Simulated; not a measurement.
Values are calculated unless marked as measured or tabulated.
Lr4+, configuration [Rn] 5f12 7s1 (not the ground configuration). Code: a radial shooting solver on a logarithmic mesh with Libxc functionals. Model: scalar-relativistic Kohn-Sham, PBE, spin-unpolarised, spherical densities, point nucleus.

Local quantities along the radius. ELF = 1/(1 + alpha^2) is the electron localisation function; alpha = (tau - tau_W)/tau_unif compares the Pauli kinetic energy density with that of the uniform gas. tau is taken from the large components.

r (bohr),ELF,alpha
0.001438,0.999,0.02462
0.001674,0.999,0.02820
0.001949,0.999,0.03276
0.002269,0.999,0.03869
0.002642,0.998,0.04655
0.0031,0.997,0.05785
0.003609,0.995,0.07288
0.004201,0.991,0.09429
0.004891,0.984,0.1256
0.00574,0.970,0.1755
0.006682,0.942,0.2490
0.007779,0.884,0.3625
0.009056,0.777,0.5352
0.01054,0.621,0.7819
0.01237,0.453,1.099
0.0144,0.354,1.349
0.01677,0.337,1.402
0.01952,0.400,1.224
0.02291,0.532,0.9378
0.02667,0.660,0.7180
0.03104,0.736,0.5983
0.03614,0.746,0.5828
0.04207,0.680,0.6855
0.04937,0.525,0.9507
0.05748,0.382,1.273
0.06692,0.356,1.345
0.0779,0.468,1.066
0.09142,0.632,0.7634
0.1064,0.699,0.6555
0.1239,0.637,0.7546
0.1442,0.449,1.107
0.1679,0.325,1.440
0.197,0.429,1.153
0.2294,0.627,0.7705
0.267,0.710,0.6387
0.3109,0.645,0.7414
0.3648,0.423,1.169
0.4247,0.293,1.554
0.4944,0.422,1.171
0.5756,0.607,0.8049
0.6701,0.628,0.7701
0.7864,0.544,0.9153
0.9155,0.473,1.056
1.066,0.470,1.061
1.241,0.508,0.9844
1.456,0.509,0.9831
1.695,0.421,1.173
1.973,0.268,1.651
2.297,0.156,2.322
2.674,0.135,2.535
3.138,0.203,1.982
3.653,0.355,1.349
4.253,0.527,0.9469
4.951,0.633,0.7614
5.811,0.646,0.7396
6.764,0.558,0.8904

On this mesh the ELF has minima near r = 0.017, 0.067, 0.17, 0.42, 1.1, 2.7 bohr, which separate the shells, and maxima near 0.036 (0.75), 0.11 (0.70), 0.27 (0.71), 0.67 (0.63), 1.5 (0.51).

Timing: the calculation behind this needed 0.2 s on one thread (processor not recorded).
